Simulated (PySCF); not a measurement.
Co(Cp)(CO)2 (C7H5CoO2), SMILES [C-](->[Co+]<-[C-]#[O+])#[O+].c1c[cH-]cc1 (of its parts, which are bonded in the computed structure), neutral, multiplicity 1. Atoms are numbered in the order given.

```xyz
15

Co     0.0934     0.0554     0.1085
C     -0.3954    -1.6294    -0.9874
C      0.0055    -0.6130    -1.8860
C     -0.8549     0.4999    -1.6609
C     -1.8485     0.1346    -0.6910
C     -1.5552    -1.1735    -0.2625
H      0.0747    -2.6053    -0.8734
H      0.8442    -0.6513    -2.5779
H     -0.7969     1.4601    -2.1722
H     -2.6542     0.7712    -0.3307
H     -2.0958    -1.7438     0.4909
O      1.0848     2.6919     0.6793
C      0.6946     1.6358     0.4636
O      1.4571    -1.1699     2.3228
C      0.9159    -0.6717     1.4438
```

Geometry optimised at PBE0-D3(BJ)/def2-SVP. The spin state was assumed, not searched. The isomer is the one that the SMILES or the coordinates give; other isomers of the formula were not compared.

Method: HF/def2-SVP in PySCF.

ESP charges are fitted to the potential on shells at 1.4 to 2.0 van der Waals radii. Atomic charges (e):

| atom | IAO | Löwdin | ESP fit | Mulliken |
|---|---|---|---|---|
| Co1 | 0.70 | -0.38 | -0.48 | -0.07 |
| C2 | -0.27 | -0.05 | -0.07 | -0.10 |
| C3 | -0.24 | -0.02 | -0.26 | -0.01 |
| C4 | -0.28 | -0.05 | -0.08 | -0.13 |
| C5 | -0.25 | -0.03 | -0.17 | -0.03 |
| C6 | -0.26 | -0.04 | -0.19 | -0.06 |
| H7 | 0.14 | 0.03 | 0.15 | 0.05 |
| H8 | 0.15 | 0.03 | 0.19 | 0.06 |
| H9 | 0.14 | 0.03 | 0.15 | 0.05 |
| H10 | 0.14 | 0.03 | 0.17 | 0.05 |
| H11 | 0.14 | 0.03 | 0.18 | 0.05 |
| O12 | -0.31 | -0.06 | -0.31 | -0.20 |
| C13 | 0.26 | 0.27 | 0.51 | 0.27 |
| O14 | -0.31 | -0.06 | -0.30 | -0.20 |
| C15 | 0.26 | 0.27 | 0.51 | 0.26 |
